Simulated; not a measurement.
Starting geometry of a relaxation: Ge2H4O2, drawn as [OH][GeH2][O][GeH].

```xyz
8

Ge    -0.6020    -0.5625     0.0387
O      0.8281    -0.5731    -1.0164
Ge     2.2628    -0.1056    -0.0767
O     -1.7034     0.7924    -0.3272
H     -1.3764    -1.8779    -0.2862
H     -0.1539    -0.5211     1.5279
H      2.4705     1.4239    -0.3074
H     -1.7257     1.4240     0.4472
```
Charge 0, spin multiplicity 1.

Calculation: PBE0/def2-TZVP, restricted as run.

After 28 energy evaluations the energy has fallen by 14.1 kcal/mol and the intended bonds are there. The end point (C1): minimum.

Final geometry:
```xyz
8

Ge    -0.6780    -0.5443     0.3497
O      0.9230     0.2030     0.1603
Ge     2.1306    -0.0976    -1.1225
O     -1.8892     0.5579    -0.3251
H     -0.7921    -1.8202    -0.4932
H     -0.8785    -0.7259     1.8618
H      3.1297     1.0397    -0.5857
H     -1.9455     1.3876     0.1546
```

Another start of this set ends 19.0 kcal/mol lower at this level (bonds 3 Ge–H, 3 Ge–O, 1 H–O; Cs). Bonds are judged by distance (1.2 times the sum of covalent radii, 1.32 for bridging hydrogen, 1.5 where pieces are held stiffly; atoms across a flat four-ring of two O, N, S or halogen bridges, and doubly bridged s-block atoms, are not joined).
